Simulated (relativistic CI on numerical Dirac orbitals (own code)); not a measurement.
# Mt89+: q coefficients and field-shift factors

Method of calculation: Dirac-Coulomb-Breit CI, orbitals from a KLI potential per configuration, derivatives by finite differences, unscaled Slater integrals, QED left out (own radial code, finite nucleus).

Configuration list (outside the closed core [Ne]): 3s2 3p6 3d2, 3s2 3p5 3d3, 3s2 3p4 3d4, 3s 3p6 3d3, 3s 3p5 3d4, 3s2 3p6 3d 4s, 3s2 3p6 3d 4p, 3s2 3p6 4s2. Levels of other configurations are missing.

With x = (α/α₀)² − 1 an excitation energy changes as ω = ω₀ + qx; K = 2q/ω₀ is the relative enhancement. Terms are leading LS components, so labels can repeat. The field-shift factor is F = δν/δ⟨r²⟩ for the transition from the lowest level.

Lowest level 3s2 3p6 3d2 3F_2.

| Level | ω₀ (cm⁻¹) | q (cm⁻¹) | K | F (GHz/fm²) |
| --- | --- | --- | --- | --- |
| 3s2 3p6 3d2 3P_0 | 339777 | 55860 | 0.329 | 18.1 |
| 3s2 3p6 3d2 3F_3 | 3629626 | 3.854e+06 | 2.12 | 820 |
| 3s2 3p6 3d2 3P_2 | 3767215 | 3.862e+06 | 2.05 | 816 |
| 3s2 3p6 3d2 1G_4 | 3805596 | 3.836e+06 | 2.02 | 825 |
| 3s2 3p5 3d3 3D°_2 | 3809212 | 483000 | 0.254 | 593 |
| 3s2 3p6 3d2 3P_1 | 3852626 | 3.897e+06 | 2.02 | 820 |
| 3s2 3p5 3d3 3P°_1 | 3914390 | 512900 | 0.262 | 598 |
| 3s2 3p5 3d3 3F°_3 | 3932584 | 466900 | 0.237 | 601 |
| 3s2 3p5 3d3 3P°_0 | 3940862 | 513700 | 0.261 | 588 |
| 3s2 3p5 3d3 5F°_3 | 7300146 | 4.311e+06 | 1.18 | 1420 |
| 3s2 3p6 3d2 3F_4 | 7360794 | 7.712e+06 | 2.1 | 1640 |
| 3s2 3p5 3d3 5G°_4 | 7368200 | 4.291e+06 | 1.16 | 1440 |
| 3s2 3p5 3d3 3P°_2 | 7396384 | 4.316e+06 | 1.17 | 1410 |
| 3s2 3p5 3d3 3H°_6 | 7437163 | 4.217e+06 | 1.13 | 1450 |
| 3s2 3p5 3d3 5D°_2 | 7456121 | 4.331e+06 | 1.16 | 1420 |
| 3s2 3p5 3d3 3G°_5 | 7458489 | 4.251e+06 | 1.14 | 1440 |
| 3s2 3p5 3d3 5D°_1 | 7462151 | 4.334e+06 | 1.16 | 1390 |
| 3s2 3p5 3d3 3H°_4 | 7485971 | 4.279e+06 | 1.14 | 1400 |
| 3s2 3p5 3d3 3G°_3 | 7486147 | 4.3e+06 | 1.15 | 1410 |
| 3s2 3p6 3d2 1D_2 | 7489068 | 7.742e+06 | 2.07 | 1640 |
| 3s2 3p5 3d3 5D°_0 | 7493515 | 4.33e+06 | 1.16 | 1400 |
| 3s2 3p5 3d3 3G°_4 | 7567800 | 4.282e+06 | 1.13 | 1420 |
| 3s2 3p5 3d3 3D°_2 | 7604813 | 4.318e+06 | 1.14 | 1410 |

At this charge energies of transitions that change n are usually good to better than 1 %, and those within a shell (Δn = 0) to a few per cent.
